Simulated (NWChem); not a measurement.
System: C$_{3}$H$_{4}$BNO; SMILES O=CB1C=NC1

The following NWChem deck was run.

```
start job
memory heap 200 mb stack 900 mb global 1100 mb
geometry units angstroms noautoz
  O      0.399873    -2.498002    -0.328085
  C      0.291246    -1.552659     0.438464
  B      0.023117    -0.107646    -0.148649
  C      0.957965     1.067359    -0.386634
  N      0.143062     1.757370     0.375312
  C     -1.119084     0.946584     0.157088
  H      0.347413    -1.724795     1.542964
  H      1.980305     1.378760    -0.590295
  H     -1.669947     1.353565    -0.690035
  H     -1.760325     0.876232     1.040446
end
basis spherical
  * library def2-svp
end
dft
  xc b3lyp
  iterations 150
  mulliken
end
task dft energy
```

Excerpt of the output:

```
             Northwest Computational Chemistry Package (NWChem) 7.3.0
             --------------------------------------------------------

 C1  symmetry detected

                             Geometry "geometry" -> ""
                             -------------------------

 Output coordinates in angstroms (scale by  1.889725989 to convert to a.u.)

  No.       Tag          Charge          X              Y              Z
 ---- ---------------- ---------- -------------- -------------- --------------
    1 O                    8.0000     0.09025888    -2.44642303    -0.24556869
    2 C                    6.0000    -0.09419719    -1.46103872     0.45304730
    3 B                    5.0000    -0.02254185    -0.02289981    -0.20367137
    4 C                    6.0000     1.07943031     1.02441297    -0.20644010
    5 N                    7.0000     0.18766033     1.83768741     0.30744195
    6 C                    6.0000    -1.06610021     1.16882256    -0.22049033
    7 H                    1.0000    -0.34506772    -1.58817904     1.53637786
    8 H                    1.0000     2.15009233     1.20624898    -0.14127891
    9 H                    1.0000    -1.32659151     1.59774046    -1.18737950
   10 H                    1.0000    -1.91621469     1.21308012     0.46639207

 Effective nuclear repulsion energy (a.u.)     186.7154836699

                                 NWChem DFT Module
                                 -----------------

 Summary of "ao basis" -> "ao basis" (spherical)
 ------------------------------------------------------------------------------
       Tag                 Description            Shells   Functions and Types
 ---------------- ------------------------------  ------  ---------------------
 O                          def2-svp                 6       14   3s2p1d
 C                          def2-svp                 6       14   3s2p1d
 B                          def2-svp                 6       14   3s2p1d
 N                          def2-svp                 6       14   3s2p1d
 H                          def2-svp                 3        5   2s1p

            General Information
            -------------------
          SCF calculation type: DFT
          Wavefunction type:  closed shell.
          No. of atoms     :    10
          No. of electrons :    42
           Alpha electrons :    21
            Beta electrons :    21
          Charge           :     0
          Spin multiplicity:     1
          Use of symmetry is: off; symmetry adaption is: off
          Maximum number of iterations: 150
          AO basis - number of functions:   104
                     number of shells:    48
          Convergence on energy requested:  1.00D-06
          Convergence on density requested:  1.00D-05
          Convergence on gradient requested:  5.00D-04

              XC Information
              --------------
                         B3LYP Method XC Potential
                     Hartree-Fock (Exact) Exchange  0.200
                        Slater Exchange Functional  0.800 local
                    Becke 1988 Exchange Functional  0.720 non-local
              Lee-Yang-Parr Correlation Functional  0.810
                  VWN I RPA Correlation Functional  0.190 local

             Grid Information
             ----------------
          Grid used for XC integration:  medium
          Radial quadrature: Mura-Knowles
          Angular quadrature: Lebedev.
          Tag              B.-S. Rad. Rad. Pts. Rad. Cut. Ang. Pts.
          ---              ---------- --------- --------- ---------
          O                   0.60       49          11.0       434
          C                   0.70       49          10.0       434
          B                   0.85       49           8.0       434
          N                   0.65       49          10.0       434
          H                   0.35       45          11.0       434
          Grid pruning is: on
          Number of quadrature shells:   474
          Spatial weights used:  Erf1

      Superposition of Atomic Density Guess
      -------------------------------------

 Sum of atomic energies:        -268.31087776

      Non-variational initial energy
      ------------------------------

 Total energy =    -271.512730
 1-e energy   =    -732.633181
 2-e energy   =     274.404967
 HOMO         =      -0.251529
 LUMO         =      -0.076352

     ---------------------------------------------
      Total Density - Mulliken Population Analysis
     ---------------------------------------------

    Atom       Charge   Shell Charges
 -----------   ------   -------------------------------------------------------
    1 O    8     8.71   1.99  1.13  0.70  3.03  1.84  0.01
    2 C    6     5.42   1.99  0.96  0.25  1.57  0.58  0.07
    3 B    5     4.91   1.99  0.97  0.26  1.34  0.27  0.08
    4 C    6     5.86   1.99  0.99  0.32  1.82  0.69  0.05
    5 N    7     7.36   1.99  1.09  0.65  2.20  1.40  0.03
    6 C    6     6.10   1.99  0.97  0.23  1.95  0.93  0.04
    7 H    1     0.95   0.69  0.24  0.02
    8 H    1     0.91   0.67  0.22  0.02
    9 H    1     0.88   0.67  0.18  0.03
   10 H    1     0.91   0.68  0.20  0.02

   convergence    iter        energy       DeltaE   RMS-Dens  Diis-err
 ---------------- ----- ----------------- --------- --------- ---------
 d= 0,ls=0.0,diis     1   -271.1323896852 -4.58D+02  1.78D-02  9.36D-01
 d= 0,ls=0.0,diis     2   -270.7519016608  3.80D-01  1.22D-02  4.74D+00
 d= 0,ls=0.0,diis     3   -271.2517480598 -5.00D-01  2.66D-03  5.43D-02
 d= 0,ls=0.0,diis     4   -271.2540906126 -2.34D-03  1.45D-03  2.92D-02
 d= 0,ls=0.0,diis     5   -271.2567666094 -2.68D-03  5.51D-04  7.27D-03
  Resetting Diis
 d= 0,ls=0.0,diis     6   -271.2575997131 -8.33D-04  8.75D-05  8.78D-05
 d= 0,ls=0.0,diis     7   -271.2576102875 -1.06D-05  5.11D-05  9.15D-06
 d= 0,ls=0.0,diis     8   -271.2576082340  2.05D-06  3.18D-05  2.78D-05
 d= 0,ls=0.0,diis     9   -271.2576114045 -3.17D-06  5.43D-06  9.31D-07
 d= 0,ls=0.0,diis    10   -271.2576114993 -9.48D-08  1.40D-06  1.08D-08

         Total DFT energy =     -271.257611499304
      One electron energy =     -736.473091874934
           Coulomb energy =      315.719567077034
    Exchange-Corr. energy =      -37.219570371308
 Nuclear repulsion energy =      186.715483669905

 Numeric. integr. density =       42.000003211311

                       DFT Final Molecular Orbital Analysis
                       ------------------------------------

 Vector   19  Occ=2.000000D+00  E=-3.377738D-01
              MO Center= -1.1D-01,  1.2D+00, -3.5D-02, r^2= 2.6D+00
   Bfn.  Coefficient  Atom+Function         Bfn.  Coefficient  Atom+Function
  ----- ------------  ---------------      ----- ------------  ---------------
    62      0.336574   5 N  pz               48     -0.266324   4 C  pz
   100      0.232947  10 H  s                76      0.219792   6 C  pz
    65     -0.206652   5 N  pz               51     -0.178007   4 C  pz
    95     -0.174268   9 H  s                45      0.162829   4 C  s
    46     -0.154969   4 C  px              101      0.154744  10 H  s

 Vector   20  Occ=2.000000D+00  E=-2.803266D-01
              MO Center=  1.6D-01,  5.4D-01, -1.4D-02, r^2= 4.3D+00
   Bfn.  Coefficient  Atom+Function         Bfn.  Coefficient  Atom+Function
  ----- ------------  ---------------      ----- ------------  ---------------
    61      0.371503   5 N  py               64     -0.270384   5 N  py
    30     -0.259832   3 B  s                 6     -0.253079   1 O  pz
    59     -0.203584   5 N  s                31     -0.197098   3 B  s
     5      0.184775   1 O  py               75      0.179049   6 C  py
     9     -0.170556   1 O  pz               48      0.162138   4 C  pz

 Vector   21  Occ=2.000000D+00  E=-2.454599D-01
              MO Center=  1.3D-02, -1.1D+00,  1.1D-01, r^2= 3.7D+00
   Bfn.  Coefficient  Atom+Function         Bfn.  Coefficient  Atom+Function
  ----- ------------  ---------------      ----- ------------  ---------------
     6      0.357798   1 O  pz                5     -0.293363   1 O  py
     9      0.259529   1 O  pz               85     -0.240278   7 H  s
     8     -0.226187   1 O  py               33      0.223434   3 B  py
    17      0.221732   2 C  s                86     -0.222318   7 H  s
    34     -0.192998   3 B  pz               62      0.179624   5 N  pz

 Vector   22  Occ=0.000000D+00  E=-7.419842D-02
              MO Center=  1.9D-01,  4.0D-01, -3.0D-02, r^2= 3.5D+00
   Bfn.  Coefficient  Atom+Function         Bfn.  Coefficient  Atom+Function
  ----- ------------  ---------------      ----- ------------  ---------------
    73      0.373720   6 C  s                64      0.323551   5 N  py
    61     -0.308559   5 N  py               31     -0.281114   3 B  s
    62      0.266033   5 N  pz               65     -0.255098   5 N  pz
    51      0.247717   4 C  pz               34     -0.244555   3 B  pz
    37      0.243566   3 B  pz               48      0.203758   4 C  pz

 Vector   23  Occ=0.000000D+00  E=-3.967287D-02
              MO Center=  1.7D-01, -8.0D-01,  1.4D-01, r^2= 3.6D+00
   Bfn.  Coefficient  Atom+Function         Bfn.  Coefficient  Atom+Function
  ----- ------------  ---------------      ----- ------------  ---------------
    18      0.423378   2 C  px               21      0.423155   2 C  px
    45     -0.390382   4 C  s                 7     -0.362557   1 O  px
     4     -0.356115   1 O  px               31      0.346679   3 B  s
    36      0.312682   3 B  py               51     -0.233479   4 C  pz
    50      0.227944   4 C  py               48     -0.218296   4 C  pz

[...]
```

Level: B3LYP/def2-SVP. The geometry was optimised at B3LYP/6-31G* (spherical d).
